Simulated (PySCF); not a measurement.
Ligand exchange on a metal centre used in film growth or etching (Sc Cl-F). Gas-phase values, no solvent.

The dipole moment from two functionals at the same geometries (PBE-D3(BJ)/def2-SVP), both in PySCF: PBE-D3(BJ)/def2-TZVP and B3LYP-D3(BJ)/def2-TZVP. B3LYP has the VWN-RPA correlation part, as in Gaussian. The [Sc(Cl)3] geometry is very slightly off planar, which alone gives it a small dipole moment: in the planar, threefold-symmetric shape it would be zero. 

```csv
species,PBE-D3(BJ)/def2-TZVP (D)
0 of 3 Cl replaced by F ([Sc(Cl)3]),0.06
1 of 3 Cl replaced by F ([Sc(Cl)2(F)]),0.41
2 of 3 Cl replaced by F ([Sc(Cl)(F)2]),0.59
3 of 3 Cl replaced by F ([Sc(F)3]),0.00
```

Task: What does B3LYP-D3(BJ)/def2-TZVP give for each?

Result: 
- 0 of 3 Cl replaced by F ([Sc(Cl)3]): 0.06
- 1 of 3 Cl replaced by F ([Sc(Cl)2(F)]): 0.34
- 2 of 3 Cl replaced by F ([Sc(Cl)(F)2]): 0.51
- 3 of 3 Cl replaced by F ([Sc(F)3]): 0.00
Over these four rows, which are the whole series, PBE minus B3LYP-D3(BJ): mean +0.04 D, from 0.00 D to +0.09 D.
